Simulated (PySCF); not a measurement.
CH2AlNO2 (SMILES O=C=[N][AlH][OH]), singlet, at a GFN2-xTB geometry (such geometries of metal compounds can be far from the true shape); B3LYP/6-31G, ddCOSMO(chloroform) run with PySCF.

PySCF was given this input:
```python
from pyscf import gto, scf, dft, solvent

mol = gto.M(
    atom='''
Al   -0.426977   -1.162881   -0.128209
H    -1.512952   -1.611102   -1.061901
N    -0.009982    0.583285   -0.150808
C     0.180188    1.757812   -0.252685
O     0.371137    2.894220   -0.344584
O     0.296600   -2.267507    0.833673
H     0.710500   -2.915008    1.387673
''',
    basis='6-31g',
    charge=0,
    spin=0,
    verbose=4,
)

mf = dft.RKS(mol)
mf.xc = 'b3lyp'
mf = mf.ddCOSMO()
mf.with_solvent.eps = 4.7113
mf.kernel()
mf.analyze()
```

What does PySCF print? Leave out banner, timings and long lists.


```
PySCF version 2.14.0

[INPUT] verbose = 4
[INPUT] num. atoms = 7
[INPUT] num. electrons = 44
[INPUT] charge = 0
[INPUT] spin (= nelec alpha-beta = 2S) = 0
[INPUT] symmetry False subgroup None
[INPUT] Mole.unit = angstrom
[INPUT] Symbol           X                Y                Z      unit          X                Y                Z       unit  Magmom
[...]
nuclear repulsion = 181.798877261327
number of shells = 31
number of NR pGTOs = 142
number of NR cGTOs = 53
basis = 6-31g
ecp = {}

******** <class 'pyscf.solvent._attach_solvent.ddCOSMORKS'> ********
method = ddCOSMORKS
initial guess = minao
damping factor = 0
level_shift factor = 0
DIIS = <class 'pyscf.scf.diis.CDIIS'>
diis_start_cycle = 1
diis_space = 8
diis_damp = 0
SCF conv_tol = 1e-09
SCF conv_tol_grad = None
SCF max_cycles = 50
direct_scf = True
direct_scf_tol = 1e-13
XC library pyscf.dft.libxc version 7.1.2
    S. Lehtola, C. Steigemann, M. J. T. Oliveira, and M. A. L. Marques,  SoftwareX 7, 1–5 (2018)
XC functionals = b3lyp
    P. J. Stephens, F. J. Devlin, C. F. Chabalowski, and M. J. Frisch,  J. Phys. Chem. 98, 11623 (1994)
radial grids:
    Treutler-Ahlrichs [JCP 102, 346 (1995); DOI:10.1063/1.469408] (M4) radial grids

becke partition: Becke, JCP 88, 2547 (1988); DOI:10.1063/1.454033
pruning grids: <function nwchem_prune>
grids dens level: 3
symmetrized grids: False
atomic radii adjust function: <function treutler_atomic_radii_adjust>
small_rho_cutoff = 0
******** <class 'pyscf.solvent.ddcosmo.ddCOSMO'> ********
lebedev_order = 17 (110 grids per sphere)
lmax = 6
eta = 0.1
eps = 4.7113
frozen = False
equilibrium_solvation = False
radial grids:
    Treutler-Ahlrichs [JCP 102, 346 (1995); DOI:10.1063/1.469408] (M4) radial grids

becke partition: Becke, JCP 88, 2547 (1988); DOI:10.1063/1.454033
pruning grids: <function nwchem_prune>
grids dens level: 3
symmetrized grids: False
atomic radii adjust function: <function treutler_atomic_radii_adjust>
Set gradient conv threshold to 3.16228e-05
Initial guess from minao.
tot grids = 94984
tot grids = 94980
ddCOSMO E_diel = -0.00021616425908634
Solvent Energy = -0.00021616425908634
init E= -487.645873325662
[...]
ddCOSMO E_diel = -0.0123995977325699
Solvent Energy = -0.0123995977325699
cycle= 1 E= -486.698407876521  delta_E= 0.947  |g|= 1.11  |ddm|= 2.98
[...]
ddCOSMO E_diel = -0.0184750826627099
Solvent Energy = -0.0184750826627099
cycle= 2 E= -486.014111562973  delta_E= 0.684  |g|= 2.14  |ddm|= 2.38
[...]
ddCOSMO E_diel = -0.00883599659574212
Solvent Energy = -0.00883599659574212
cycle= 3 E= -486.915026194223  delta_E= -0.901  |g|= 0.314  |ddm|= 1.75
[...]
ddCOSMO E_diel = -0.00534826645225195
Solvent Energy = -0.00534826645225195
cycle= 4 E= -486.932574960478  delta_E= -0.0175  |g|= 0.147  |ddm|= 0.323
[...]
ddCOSMO E_diel = -0.00652785192681581
Solvent Energy = -0.00652785192681581
cycle= 5 E= -486.936771359845  delta_E= -0.0042  |g|= 0.0543  |ddm|= 0.136
[...]
ddCOSMO E_diel = -0.00617356484814277
Solvent Energy = -0.00617356484814277
cycle= 6 E= -486.937317285825  delta_E= -0.000546  |g|= 0.00817  |ddm|= 0.0416
[...]
ddCOSMO E_diel = -0.00620092621012609
Solvent Energy = -0.00620092621012609
cycle= 7 E= -486.937331795131  delta_E= -1.45e-05  |g|= 0.00199  |ddm|= 0.0078
[...]
ddCOSMO E_diel = -0.00621016994428338
Solvent Energy = -0.00621016994428338
cycle= 8 E= -486.937332837476  delta_E= -1.04e-06  |g|= 0.000205  |ddm|= 0.00245
[...]
ddCOSMO E_diel = -0.00620945482075661
Solvent Energy = -0.00620945482075661
cycle= 9 E= -486.937332851331  delta_E= -1.39e-08  |g|= 2.52e-05  |ddm|= 0.000304
[...]
ddCOSMO E_diel = -0.00620923588204861
Solvent Energy = -0.00620923588204861
cycle= 10 E= -486.937332851525  delta_E= -1.93e-10  |g|= 4.67e-06  |ddm|= 3.5e-05
[...]
ddCOSMO E_diel = -0.00620932957352662
Solvent Energy = -0.00620932957352662
Extra cycle  E= -486.937332851518  delta_E= 6.59e-12  |g|= 8.09e-06  |ddm|= 1.21e-05
converged SCF energy = -486.937332851518
**** SCF Summaries ****
Total Energy =                        -486.937332851517965
Nuclear Repulsion Energy =             181.798877261327391
One-electron Energy =                -1031.688452193582407
Two-electron Energy =                  362.958451410310488
Two-electron Coulomb Energy =          412.018724547569775
DFT Exchange-Correlation Energy =      -49.060273137259273
HOMO-LUMO gap [eV] =                     7.276513561993194
**** MO energy ****
[...]
 ** Mulliken pop on meta-lowdin orthogonal AOs  **
 ** Mulliken pop  **
 ** Mulliken atomic charges  **
charge of    0Al =      0.90794
charge of    1H =     -0.15264
charge of    2N =     -0.46959
charge of    3C =      0.41719
charge of    4O =     -0.34491
charge of    5O =     -0.71991
charge of    6H =      0.36191
Dipole moment(X, Y, Z, Debye):  0.15537, -3.58091,  1.01621
```
